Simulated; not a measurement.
`CC1(F)C=N1` + H₂Se → `FC1([SeH])C=N1` + CH₄ at 700 K and 1 bar (substitution at a C–C bond).

Program: an electronic-structure code. Geometries: PBE0-D4/def2-TZVP. ΔE: electronic, gas phase. CCSD(T)/CBS adds triple-zeta CCSD(T) − MP2 to the extrapolated MP2 energy (def2 sets, frozen cores). This one scheme is used for every species. For Se outer-core shells are correlated without core-valence functions, which leaves a few kJ/mol of doubt a bond. Scalar relativity is left out up to krypton. Each species was taken in one conformer, which may not be the lowest.

```
         species  CCSD(T)/CBS energy (Eh)  H − E (kJ/mol)  S (J/(mol·K))
    `CC1(F)C=N1`               -270.97864           232.6          386.3
            H₂Se              -2401.89790            61.1          251.1
`FC1([SeH])C=N1`              -2632.40439           151.9          406.8
             CH₄                -40.46206           145.9          224.0
```

H − E and S are ideal-gas, rigid-rotor, harmonic terms from PBE0-D4/def2-TZVP, for one conformer and one mirror image of each species. 1 Eh = 2625.50 kJ/mol, R = 8.31446 J/(mol·K).

**Question.** By hand: ΔE, ΔH, ΔS and ΔG.

**Answer.** ΔE = (-2632.40439) + (-40.46206) − (-270.97864) − (-2401.89790) = 0.01009 Eh = 26.5 kJ/mol. Δ(H − E) = 151.9 + 145.9 − 232.6 − 61.1 = 4.1, so ΔH = 30.6 kJ/mol. ΔS = 406.8 + 224.0 − 386.3 − 251.1 = -6.6 J/(mol·K). ΔG = 30.6 − 700 × (-6.6)/1000 = 35.2 kJ/mol.

**Question.** By hand: the equilibrium constant, and the temperature at which ΔG would vanish if ΔH and ΔS stayed fixed.

**Answer.** log₁₀ K = −ΔG/(RT ln 10) = -2.6. ΔH and −TΔS have one sign here, so there is no such temperature.

The number of gas molecules stays the same, so ΔS is small and ΔH decides. A doubt of 5 kJ/mol in ΔE shifts log₁₀ K by 0.4 here. Other conformers and mirror images would add mixing entropy, several J/(mol·K) or more a flexible species. These are equilibria of isolated gas molecules and say nothing of rates. Largest T1 diagnostic: 0.011 (customary marks: 0.02 for closed shells, 0.045 for open ones).

ΔS is within the doubt of such terms, so its sign, and with it that verdict, could turn.

Wall-clock times of runs on species here (3 to 9 atoms): PBE0-D4/def2-TZVP relaxation (4 runs), 0.85 to 24 s each; PBE0-D4/def2-TZVP vibrational analysis (4 runs), 1.7 s to 1.9 min each. They ran on 2 to 4 threads of various AMD EPYC, Arm Neoverse and Intel Xeon processors (where recorded). Some hosts were shared with other jobs. The program was a development build.
